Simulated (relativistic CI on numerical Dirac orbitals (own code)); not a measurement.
**Inner-shell lines of Sr⁷⁺**

Calculated at this level of theory: Dirac-Coulomb-Breit CI, separate exchange-only KLI orbitals for each configuration, model QED (radiative potential, 1s self-energy scaled to tabulated hydrogen-like ionisation energies), unscaled Slater integrals (own radial code, finite nucleus).

Configurations in the expansion (outside the closed core 2s2 2p6 3s2 3p6 3d10): 1s2 4s2 4p, 1s 4s2 4p2, 1s 4s2 4p 5p, 1s2 4s 4p2, 1s 4s 4p3, 1s 4s 4p2 5p. Levels of other configurations are missing.

The table holds the strongest lines. The upper levels have an inner-shell vacancy. Auger decay, open to those above the ionisation limit, is not computed, and radiative decays to configurations outside the model are missing too. Absolute energies can be off by a few tenths of a per cent, and with unscaled integrals term splittings come out 10 to 25 % too wide, so close lines can change order. LS names give the leading component, which can be well under half, for lower levels too. Brackets number the levels in order of energy.

```tsv
λ (Å)	Upper	Lower	A (s⁻¹)	gA (s⁻¹)
0.770009	1s 4s 4p3 4S°_3/2 [20]	1s2 4s 4p2 4P_5/2 [5]	4.18e+13	1.67e+14
0.769968	1s 4s 4p3 4S°_3/2 [20]	1s2 4s 4p2 4P_3/2 [4]	2.97e+13	1.19e+14
0.769939	1s 4s2 4p2 2P_3/2 [15]	1s2 4s2 4p 2P°_3/2 [2]	3.33e+13	1.33e+14
0.769936	1s 4s 4p3 4S°_3/2 [20]	1s2 4s 4p2 4P_1/2 [3]	1.65e+13	6.60e+13
0.769935	1s 4s 4p3 2D°_3/2 [25]	1s2 4s 4p2 2D_3/2 [6]	3.57e+13	1.43e+14
0.769907	1s 4s2 4p2 2P_1/2 [13]	1s2 4s2 4p 2P°_1/2 [1]	4.29e+13	8.59e+13
0.769861	1s 4s2 4p2 2P_3/2 [15]	1s2 4s2 4p 2P°_1/2 [1]	2.39e+13	9.55e+13
0.769845	1s 4s2 4p2 2D_5/2 [16]	1s2 4s2 4p 2P°_3/2 [2]	2.02e+13	1.21e+14
0.769834	1s 4s2 4p2 2D_3/2 [17]	1s2 4s2 4p 2P°_3/2 [2]	2.43e+13	9.74e+13
0.769797	1s 4s 4p3 2P°_1/2 [30]	1s2 4s 4p2 2D_3/2 [6]	3.05e+13	6.10e+13
0.769782	1s 4s 4p3 2P°_3/2 [31]	1s2 4s 4p2 2D_3/2 [6]	1.54e+13	6.14e+13
0.769691	1s 4s 4p3 4D°_7/2 [24]	1s2 4s 4p2 4P_5/2 [5]	2.25e+13	1.80e+14
0.769664	1s 4s 4p3 4D°_5/2 [22]	1s2 4s 4p2 4P_3/2 [4]	2.10e+13	1.26e+14
0.769631	1s 4s 4p3 4D°_3/2 [21]	1s2 4s 4p2 4P_1/2 [3]	1.38e+13	5.53e+13
0.769548	1s 4s 4p3 4P°_5/2 [29]	1s2 4s 4p2 4P_5/2 [5]	1.64e+13	9.83e+13
0.766888	1s 4s2 4p 5p 2D_5/2 [50]	1s2 4s2 4p 2P°_3/2 [2]	1.21e+13	7.24e+13
0.766865	1s 4s 4p2 5p 4D°_5/2 [70]	1s2 4s 4p2 4P_3/2 [4]	1.35e+13	8.09e+13
0.766864	1s 4s 4p2 5p 4D°_7/2 [75]	1s2 4s 4p2 4P_5/2 [5]	1.43e+13	1.14e+14
0.766844	1s 4s 4p2 5p 4P°_5/2 [76]	1s2 4s 4p2 4P_5/2 [5]	1.13e+13	6.78e+13
0.766843	1s 4s 4p2 5p 2F°_5/2 [96]	1s2 4s 4p2 2D_3/2 [6]	9.42e+12	5.65e+13
```

Cost: the calculation behind this needed 0.56 s (wall time) on one thread (processor not recorded).
